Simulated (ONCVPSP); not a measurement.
**protactinium ONCV: all-electron and pseudo phase curves**

ONCVPSP 4.0.1 input, shortened (lines: element, Z, core and valence counts, functional; n l f; lmax; l rc ep ncon nbas qcut; lloc lpopt rc5 dvloc0; l nproj debl; icmod fcfact rcfact), PBE, scalar-relativistic:

```
  Pa 91.00   13    5        4      upf
    1    0    2.00
    2    0    2.00
    2    1    6.00
    3    0    2.00
    3    1    6.00
    3    2   10.00
    4    0    2.00
    4    1    6.00
    4    2   10.00
    4    3   14.00
    5    0    2.00
    5    1    6.00
    5    2   10.00
    5    3    2.00
    6    0    2.00
    6    1    6.00
    6    2    1.00
    7    0    2.00
    3
    0    2.20    0.00    5   10    4.70
    1    2.70    0.00    4    8    4.80
    2    3.95    0.00    3    7    4.30
    3    1.65    0.00    3    8   10.20
    4    5    1.65   -1.00
    0    2    0.70
    1    2    1.40
    2    2    2.70
    3    2    3.20
    3    3.75    1.40
```

The phase is arctan(r·R′/R) of the radial function R(r), unwrapped; energies in Ha, scanned from -3 to 5 Ha. A pole is an energy at which the radial function vanishes at the test radius. The pseudo phase is shifted by a multiple of π to meet the all-electron one at the reference energy, and phase errors are pseudo minus all-electron; the curves can meet again beyond the range given. Levels narrower than the energy grid can be missing from the lists of poles.

```csv
channel,radius (bohr),reference energy (Ha),"poles, all-electron","poles, pseudo",unbroken range about the reference energy with phases within 0.05 rad,phase error 1 Ha above the reference energy (rad)
s,2.23,-0.15,"-1.28, 4.54","-1.28, 4.51",the whole range,+0.007
p,2.74,-0.82,"-0.56, 3.11","-0.56, 2.53, 3.50",below 2.5,-0.000
d,4.01,-0.09,"0.07, 1.56, 3.93","0.07, 1.54, 3.77, 4.93",below 0.5,-0.010
f,1.68,-0.09,0.97,0.97,the whole range,+0.000
```

Note: no bound ghost flagged; GHOST(+) flagged for s at 3.5 eV, p at 69.9 eV.

Phases in the s channel:

| E (Ha) | all-electron | pseudo |
| --- | --- | --- |
| -2.98 | 1.193 | 1.193 |
| -2.76 | 1.124 | 1.124 |
| -2.54 | 1.002 | 1.002 |
| -2.32 | 0.735 | 0.735 |
| -2.10 | -0.011 | -0.011 |
| -1.88 | -0.967 | -0.967 |
| -1.66 | -1.343 | -1.343 |
| -1.44 | -1.503 | -1.503 |
| -1.22 | -1.593 | -1.593 |
| -1.00 | -1.657 | -1.657 |
| -0.78 | -1.710 | -1.710 |
| -0.56 | -1.759 | -1.759 |
| -0.34 | -1.811 | -1.811 |
| -0.12 | -1.871 | -1.871 |
| 0.10 | -1.947 | -1.949 |
| 0.32 | -2.053 | -2.051 |
| 0.54 | -2.215 | -2.213 |
| 0.76 | -2.490 | -2.485 |
| 0.98 | -2.951 | -2.942 |
| 1.20 | -3.517 | -3.507 |
| 1.42 | -3.933 | -3.926 |
| 1.64 | -4.174 | -4.170 |
| 1.86 | -4.318 | -4.314 |
| 2.08 | -4.410 | -4.408 |
| 2.30 | -4.474 | -4.473 |
| 2.52 | -4.522 | -4.521 |
| 2.74 | -4.559 | -4.558 |
| 2.96 | -4.588 | -4.588 |
| 3.18 | -4.613 | -4.612 |
| 3.40 | -4.634 | -4.634 |
| 3.62 | -4.652 | -4.652 |
| 3.84 | -4.668 | -4.669 |
| 4.06 | -4.683 | -4.684 |
| 4.28 | -4.697 | -4.698 |
| 4.50 | -4.710 | -4.712 |
| 4.72 | -4.723 | -4.726 |
| 4.94 | -4.735 | -4.739 |

The ONCVPSP run behind this took 6.3 s (wall time) on one thread (processor not recorded).
